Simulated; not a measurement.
Two structures of C2H7BO, singlet, reached by relaxing down either side of one saddle point (PBE0-D4/def2-TZVP). Energies are electronic, without zero-point energy. Basis: def2-TZVPP and def2-QZVPP; cores frozen in the correlated methods. Extrapolation: Hartree–Fock as exp(−7.88 √X), correlation as X^−2.97. First:

```tsv
atom	x (Å)	y (Å)	z (Å)
B1	-0.8656	1.3263	-1.1694
O2	-0.9537	0.4317	-0.1777
C3	-0.0744	-0.6805	-0.0782
C4	0.7672	-0.5692	1.1688
H5	0.1343	-0.4906	2.0546
H6	-1.6467	2.2330	-1.1550
H7	-0.0284	1.2017	-2.0257
H8	-0.6975	-1.5785	-0.0426
H9	0.5526	-0.7333	-0.9751
H10	1.4011	-1.4527	1.2745
H11	1.4109	0.3121	1.1260
```

Second:

```tsv
atom	x (Å)	y (Å)	z (Å)
B1	-1.4340	1.5596	-0.8723
O2	-0.6831	0.6323	-1.4889
C3	1.2316	-1.4205	0.2722
C4	0.7012	-0.6505	1.2127
H5	-0.1609	0.0971	-0.8732
H6	-1.4155	1.6645	0.3275
H7	-2.1125	2.2669	-1.5607
H8	0.7536	-2.3408	-0.0462
H9	2.1700	-1.1663	-0.2090
H10	-0.2330	-0.9080	1.7003
H11	1.1825	0.2657	1.5376
```

Task: Which bonds change from the first to the second?

Result: C₂H₇BO ([BH2][O][CH2][CH3]) → BH₃O ([BH2][OH]) + C₂H₄ (C=C); bonds formed: O2–H5; bonds broken: O2–C3, C4–H5.

Task: Give the saddle point's structure and its height above each. (To be estimated.)

Result: By the calculation: 70.20 kcal/mol above the first and 57.19 kcal/mol above the second (CCSD(T) at an estimated basis limit (MP2 extrapolated from triple and quadruple zeta, plus CCSD(T) − MP2 in triple zeta)).
| atom | x (Å) | y (Å) | z (Å) |
| --- | --- | --- | --- |
| B1 | -1.2903 | 1.3657 | -1.0791 |
| O2 | -0.5410 | 0.5848 | -0.3146 |
| C3 | 0.7958 | -0.9557 | -0.1241 |
| C4 | 0.7856 | -0.7450 | 1.2543 |
| H5 | -0.0586 | 0.1910 | 0.8794 |
| H6 | -1.9623 | 2.2321 | -0.5738 |
| H7 | -1.2971 | 1.2072 | -2.2764 |
| H8 | 0.1490 | -1.6859 | -0.5931 |
| H9 | 1.5403 | -0.4999 | -0.7641 |
| H10 | 0.2410 | -1.4425 | 1.8816 |
| H11 | 1.6375 | -0.2519 | 1.7100 |

No T1 diagnostic of these runs exceeds 0.024.

Labels in which every atom is bracketed show which atoms are joined, not bond orders.

For scale, one of the runs: CCSD(T)/def2-TZVPP, 222 basis functions (an equivalent command: `dft run in.yaml --threads 4`). The run took 68 s on 4 CPU threads (shared host), with 3.7 GiB of host memory at its peak.
